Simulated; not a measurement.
Relaxation path of Pb2Cl4 (start arrangement: trans-bent). Method: PBE0-D3(BJ)/def2-TZVP with def2 ECPs, restricted.

```xyz
6

Pb     0.0000     0.0000    -1.4600
Pb     0.0000     0.0000     1.4600
Cl    -1.3640     1.8848    -2.3280
Cl    -1.3640    -1.8848    -2.3280
Cl     1.3640     1.8848     2.3280
Cl     1.3640    -1.8848     2.3280
```
Charge 0, spin multiplicity 1.

Energy above the end point at the optimiser's evaluations (trial steps that it rejected included):

```
evaluation  kcal/mol
----------  --------
1              25.08
2              18.01
3              16.47
4              16.25
5              15.61
6              14.53
7              12.79
8              10.55
9               8.51
10              6.91
11              5.50
12              4.29
13              2.96
14              2.22
15              0.80
16              0.63
17              0.19
18              0.01
19              0.00
20              0.00
```

Distances along the way (Å):

```csv
evaluation,Pb1–Pb2,Pb1–Cl5,Pb1–Cl6,Pb2–Cl3
1,2.92,4.45,4.45,4.45
4,3.81,5.00,5.00,5.00
8,4.52,4.67,4.67,4.67
12,3.78,3.59,3.59,3.59
16,3.15,2.73,2.73,2.73
20,3.17,2.76,2.76,2.76
```

Outcome: the atoms rearrange to a network that is three-dimensional, 8 bonds (4 Cl with 2 neighbours, 2 Pb with 4 neighbours); minimum (D4h). Spin–orbit coupling is left out, which matters for heavy atoms. Another start of this set ends 18.3 kcal/mol lower at this level (three-dimensional, 6 bonds (2 Cl with 1 neighbour, 2 Cl with 2 neighbours, 2 Pb with 3 neighbours); Cs).
